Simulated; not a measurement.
Reactions of ClFGeH2, SMILES `[F][GeH2][Cl]`.

Isolated molecules relaxed with PBE0-D4/def2-TZVP; ΔE leaves out vibrations. CBS: MP2 limit from def2 TZ/QZ plus the TZ coupled-cluster correction, frozen cores. This one scheme is used for every species. Double bonds are as drawn, so ΔE can hold a change between cis and trans. Functionals use def2-TZVPP. Elements past krypton have def2 core potentials. For Br, Ge, Se, Sn outer-core shells are correlated without core-valence functions, which leaves a few kJ/mol of doubt a bond. Scalar relativity is left out up to krypton. Each species was taken in one conformer, which may not be the lowest.

```
                                                                    reaction  r2SCAN-D4 (kJ/mol)  CCSD(T)/CBS(def2) (kJ/mol)
                             `[F][GeH2][Cl]` + NH₃ → `[NH2][GeH2][Cl]` + H–F                  51                          40
           `[F][GeH2][Cl]` + `CN[SiH2]Cl` → `C[N]([SiH2]Cl)[GeH2][Cl]` + H–F                  49                          30
                        `[F][GeH2][Cl]` + `CC=O` → `C[C](=O)[GeH2][F]` + HCl                  95                          94
                    `[F][GeH2][Cl]` + `O[SiH3]` → `[F][GeH2][O][SiH3]` + HCl                  25                          19
                 `[F][GeH2][Cl]` + `[OH][GeH3]` → `[F][GeH2][O][GeH3]` + HCl                  26                          18
                `[F][GeH2][Cl]` + `OC(F)(F)F` → `[F][GeH2][O]C(F)(F)F` + HCl                  39                          34
                              `[F][GeH2][Cl]` + HBr → `[Cl][GeH2][Br]` + H–F                 -15                         -23
                 `[F][GeH2][Cl]` + `NC/N=C/S` → `S/C=[N]/[GeH2][Cl]` + `NCF`                  47                          50
`[F][GeH2][Cl]` + `F[CH2][SnH2][Br]` → `[F][GeH]([Cl])[Br]` + `F[CH2][SnH3]`                  27                          34
                            `[F][GeH2][Cl]` + H₂Se → `[Cl][GeH2][SeH]` + H–F                  11                           0
```

Largest T1 diagnostic: 0.014, for `CC=O`.

Wall-clock times of runs on species here (2 to 13 atoms): PBE0-D4/def2-TZVPP single point (25 runs), 0.15 to 9 s each on 2 to 4 threads, plus one NVIDIA H100 GPU for one of the runs; r2SCAN-D4/def2-TZVPP single point (25 runs), 0.5 to 11 s each on 2 to 4 threads, plus one NVIDIA H100 GPU for one of the runs; CCSD(T)/def2-TZVPP single point (25 runs), 0.25 s to 4 min each on 2 to 4 threads, plus one NVIDIA H100 GPU for 3 of the runs; PBE0-D4/def2-TZVP vibrational analysis (22 runs), 1.2 s to 2.8 min each on 2 to 4 threads. They ran on various AMD EPYC, Arm Neoverse and Intel Xeon processors (where recorded). Some hosts and some GPUs were shared, and the program was a development build.
